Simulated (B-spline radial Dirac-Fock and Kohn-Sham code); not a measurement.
# Internal conversion coefficients of At at 558 keV

Z = 85 (astatine), transition energy 558 keV. Method: a Dirac-Hartree-Slater potential of the neutral atom with a Latter tail (no hole, which puts coefficients of high multipoles low close above an edge), finite nucleus with surface currents. Computed with a radial B-spline solver. Subshells that would emit electrons below 1 keV are left out.

```
subshell  electron energy (keV)        E2        E3        E4        M3        M4
       K                 462.27    0.0184    0.0450     0.105     0.474     0.995
      L1                 540.51   0.00285   0.00912    0.0286     0.107     0.276
      L2                 541.22   0.00228    0.0163    0.0768    0.0220    0.0738
      L3                 543.79  0.000731   0.00352    0.0141    0.0141    0.0851
      M1                 553.68  0.000670   0.00226   0.00743    0.0266    0.0707
      M2                 553.99  0.000600   0.00437    0.0210   0.00597    0.0203
      M3                 554.57  0.000201  0.000982   0.00397   0.00406    0.0252
      M4                 555.09  2.24e-06  1.34e-05  0.000191  6.62e-05  0.000523
      M5                 555.21  1.32e-06  8.72e-06  8.01e-05  9.33e-06  0.000182
      N1                 556.96  0.000177  0.000604   0.00201   0.00713    0.0191
      N2                 557.11  0.000157   0.00115   0.00556   0.00158   0.00540
      N3                 557.26  5.25e-05  0.000257   0.00104   0.00107   0.00669
      N4                 557.47  6.46e-07  3.88e-06  5.57e-05  1.93e-05  0.000153
      N5                 557.49  3.77e-07  2.51e-06  2.32e-05  2.70e-06  5.30e-05
      N6                 557.79  6.37e-10  3.50e-09  2.00e-08  5.41e-09  1.07e-07
      N7                 557.79  8.77e-10  2.77e-09  1.45e-08  1.53e-09  1.11e-08
   total                           0.0262    0.0841     0.268     0.666      1.59
```

Task: For a pure M3 transition, what fraction of decays emits a photon?

Result: 1/(1 + α) = 0.600 with the total α = 0.666; the total includes the outer subshells that are not listed.
